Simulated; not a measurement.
Reaction (germylene loss): `[AlH2][CH2][SiH2][GeH3]` → `[AlH2][CH2][SiH3]` + `[GeH2]`

Isolated molecules relaxed with PBE0-D4/def2-TZVP; ΔE leaves out vibrations. CCSD(T)/CBS is the MP2 limit (def2-TZVPP, def2-QZVPP) plus CCSD(T) − MP2 in def2-TZVPP, frozen cores. DFT in def2-TZVPP. For Ge outer-core shells are correlated without core-valence functions, which leaves a few kJ/mol of doubt a bond. Scalar relativity is left out up to krypton. One conformer a species, not always the lowest.

```tsv
level	ΔE (kJ/mol)
B97M-V	201.0
PBE0-D4	212.0
B2PLYP	176.9
HF/def2-SVP	136.6
```

(1) What does CCSD(T)/CBS give? (Best estimate.)

(2) What do rigid-rotor, harmonic-oscillator terms from PBE0-D4/def2-TZVP frequencies (298.15 K, 1 bar) make of the CCSD(T)/CBS value? (An estimate is asked.)

Largest T1 diagnostic among the species: 0.012.

## Answers

(1) The program gave: +196.0 kJ/mol. The listed levels differ from it by 5.0, 16.0, -19.1, -59.4 kJ/mol.

(2) Computed: ΔZPE = -14.4 kJ/mol, ΔH = +186.4 kJ/mol, ΔS = 173 J/(mol·K), ΔG = +134.8 kJ/mol.

At CCSD(T), def2-SVP lies −19.9 kJ/mol from the extrapolated value and def2-TZVPP +0.6 kJ/mol. From PBE to PBE0 (25 % exact exchange), in def2-TZVPP and without D4, ΔE moves by +6.9 kJ/mol. In def2-TZVPP, CCSD(T) changes the Hartree–Fock value by +59.8 kJ/mol (the triples alone add +8.9 kJ/mol) and MP2 changes it by +73.2 kJ/mol.

CCSD(T)/CBS has its own doubt, a few kJ/mol and more with outer-core shells, so smaller differences from it don't rank the levels.

Wall times of runs on species here (3 to 13 atoms): CCSD(T)/def2-SVP single point (3 runs), 0.55 to 7.5 s each; B97M-V/def2-TZVPP single point (3 runs), 1.7 to 11 s each; CCSD(T)/def2-TZVPP single point (3 runs), 1.2 s to 3.8 min each; PBE0-D4/def2-TZVP vibrational analysis (3 runs), 3 s to 3.5 min each. They ran on 2 to 4 threads of Arm Neoverse V2 or Intel Xeon 6975P-C (where recorded). Some hosts were shared, and the program was a development build.
